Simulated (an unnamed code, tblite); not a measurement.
Forces on the cluster C8S⁺ at its PBE0-D4/def2-SVP geometry. Total charge 1; doublet.

The xTB rows come from tblite. The structure comes from a short search, and lower isomers may exist.

GFN1-xTB (tblite), largest force 2.06 eV/Å:

```xyz
9
positions Å, forces eV/Å
S     3.652    2.058    3.357    0.655    0.370    0.602
C    -3.533   -1.985   -3.257    1.332    0.744    1.233
C     0.864    0.485    0.798   -0.412   -0.233   -0.379
C    -2.636   -1.483   -2.427   -1.399   -0.782   -1.295
C    -1.770   -0.997   -1.628    0.333    0.186    0.308
C    -0.884   -0.500   -0.810   -0.288   -0.161   -0.265
C    -0.027   -0.018   -0.021    0.336    0.191    0.308
C     1.720    0.968    1.585    0.566    0.319    0.520
C     2.613    1.472    2.404   -1.124   -0.635   -1.031
```

GFN2-xTB (tblite), largest force 1.99 eV/Å:

```
S 0.305 0.172 0.280
C 1.351 0.755 1.251
C -0.500 -0.283 -0.460
C -1.335 -0.746 -1.236
C 0.705 0.395 0.651
C -0.502 -0.281 -0.463
C 0.467 0.265 0.428
C 0.585 0.330 0.537
C -1.077 -0.608 -0.988
```

PBE-D4/def2-TZVP (unnamed code), largest force 0.81 eV/Å:

```
S 0.316 0.178 0.291
C -0.082 -0.046 -0.076
C -0.485 -0.274 -0.446
C -0.082 -0.046 -0.075
C 0.479 0.268 0.441
C -0.474 -0.266 -0.436
C 0.492 0.279 0.451
C 0.385 0.217 0.354
C -0.548 -0.309 -0.503
```

Wall-clock times with 9 atoms in the input: PBE-D4/def2-TZVP single point in the unnamed code, 58 s on 4 threads, on Arm Neoverse V2. The hosts were shared, and the unnamed code was a development build.
